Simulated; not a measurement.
Reaction (formal exchange of groups at a B–N bond): `CBNC[SiH3]` + `BS[SiH3]` → `BS[SiH2]BC` + `NC[SiH3]`

Computed with an electronic-structure code on PBE0-D4/def2-TZVP structures; ΔE is electronic, products minus reactants. CCSD(T)/CBS adds triple-zeta CCSD(T) − MP2 to the extrapolated MP2 energy (def2 sets, frozen cores). Functionals use def2-TZVPP. One conformer a species, not always the lowest.

(1) Is it downhill or uphill in electronic energy at CCSD(T)/CBS, and by how much? (Estimate.)

(2) What do these levels give: r2SCAN-D4, ωB97X-V, ωB97M-V, B2PLYP, PBE, r2SCAN, PBE0, SCS-MP2/def2-TZVPP, CCSD(T)/def2-TZVPP, HF/def2-QZVPP, SCS-MP2/def2-QZVPP, CCSD/CBS(def2)? (Estimate.)

Largest T1 diagnostic among the species: 0.014.

Answers

(1) The calculation gave: Uphill: ΔE = +1.72 eV.

(2) Computed: r2SCAN-D4 1.71, ωB97X-V 1.71, ωB97M-V 1.76, B2PLYP 1.79, PBE 1.67, r2SCAN 1.71, PBE0 1.68, SCS-MP2/def2-TZVPP 1.79, CCSD(T)/def2-TZVPP 1.75, HF/def2-QZVPP 1.78, SCS-MP2/def2-QZVPP 1.78, CCSD/CBS(def2) 1.72 eV.

The D4 term adds −0.04 eV with B3LYP and −0.02 eV with PBE0; it sums over pairs of atoms, weighted by their polarisabilities, and B3LYP, whose exchange is more repulsive, gets the larger term.

B3LYP here is the variant with VWN-RPA as its local correlation; programs differ in this.

Wall times of runs on species here (8 to 15 atoms): PBE0-D4/def2-TZVPP single point (4 runs), 1.9 to 6.5 s each; CCSD(T)/def2-TZVPP single point (4 runs), 26 s to 5.5 min each. They ran on 2 to 4 threads of various Arm Neoverse and Intel Xeon processors. The hosts were shared, so the times are rough. The program was a development build.
